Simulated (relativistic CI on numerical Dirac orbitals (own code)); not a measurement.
# What each ingredient does to the levels of Og51+

Base calculation: Dirac-Coulomb-Breit CI, KLI orbitals optimised for each configuration, a model potential for QED, unscaled Slater integrals.

CI space (outside the closed core [Kr] 4d10): 4f¹⁴5s²5p⁵, 4f¹⁴5s²5p⁴5d, 4f¹⁴5s5p⁶, 4f¹⁴5s²5p⁴5f, 4f¹⁴5s5p⁵5d, 4f¹⁴5s²5p⁴5g, 4f¹⁴5s5p⁵5f, 4f¹⁴5s²5p³5d5f, 4f¹⁴5s²5p⁴6s, 4f¹⁴5s5p⁵5g, 4f¹³5s²5p⁶, 4f¹⁴5s5p⁴5d², 4f¹⁴5p⁶5d, 4f¹⁴5s²5p⁴6p, 4f¹⁴5s²5p³5f6s, 4f¹⁴5p⁶5f, 4f¹⁴5s²5p⁴6d, 4f¹⁴5s5p⁴5d6s, 4f¹⁴5s²5p³5f5g, 4f¹⁴5s5p⁵6s, 4f¹³5s²5p⁵5d, 4f¹⁴5p⁶6s, 4f¹⁴5s5p⁴5d5g, 4f¹⁴5p⁵5d², 4f¹⁴5p⁴5d³, 4f¹⁴5p⁴5d²5f, 4f¹⁴5p⁴5d²5g, 4f¹⁴5s²5p³5d6s, 4f¹⁴5s²5p²5d²6s, 4f¹⁴5s²5p²5d5f6s, 4f¹⁴5s5p³5d²6s, 4f¹⁴5s²5p²5d5g6s, 4f¹⁴5s5p³5d5f6s, 4f¹⁴5s²5p³6s², 4f¹⁴5s²5p²5d6s², 4f¹⁴5s²5p²5f6s², 4f¹⁴5s5p³5d6s², 4f¹⁴5s²5p²5g6s², 4f¹⁴5s5p³5f6s². Double excitations out of closed p, d and f shells are left out; levels of such configurations are missing from the list, as are those of other unlisted configurations, and high levels can miss mixing partners. These lack a partner that the ground configuration has and come out too high: 4f¹⁴5s²5p⁴6s, 4f¹³5s²5p⁶, 4f¹⁴5s²5p⁴6p, 4f¹⁴5s²5p⁴6d, 4f¹³5s²5p⁵5d.

Variants: (1) configuration mixing switched off. Shifts of the energy above 4f¹⁴5s²5p⁵ ²P°3/2, in eV, for the lowest level and the first level of each name with at least 55 % of one term (blank where a level changes its place among those of its configuration and J or its character, or is not in the variant):

```csv
Level,Base,Δ(1)
4f¹⁴5s²5p⁵ ²P°3/2,0.000,0.000
4f¹⁴5s²5p⁴5d ²D3/2,196.171,
4f¹⁴5s²5p⁴5d ⁴F9/2,243.076,+0.874
4f¹⁴5s²5p⁴5d ²P1/2,247.925,+2.034
4f¹⁴5s²5p⁴5d ²D5/2,255.901,+1.190
4f¹⁴5s²5p⁵ ²P°1/2,380.319,+0.783
4f¹⁴5s²5p⁴5f ⁴D°1/2,488.488,-0.446
4f¹⁴5s²5p⁴5f ⁴G°11/2,503.148,-0.723
4f¹⁴5s5p⁶ ²S1/2,511.248,+7.769
4f¹⁴5s²5p⁴5f ²F°7/2,511.259,-0.607
4f¹⁴5s²5p⁴5d ⁴D1/2,558.273,+1.465
4f¹⁴5s²5p⁴5d ²G7/2,566.919,+2.168
4f¹⁴5s²5p⁴6s ⁴P5/2,609.426,+1.503
4f¹⁴5s²5p⁴6s ²S1/2,619.949,+1.684
```

At this charge energies of transitions that change n are usually good to better than 1 %, and those within a shell (Δn = 0) to a few per cent.

Ionisation energy from the two ground configurations alone: base 2319.6 eV.

LS names give the leading component of a level, which can be under half, so a name can repeat, a term be missing and a line seem to break the LS rules.

Time and hardware: of two timed runs behind this, the shorter needed 11 s of wall time and the longer 12 s, on one thread of Arm Neoverse V1. The hosts were shared with other jobs.
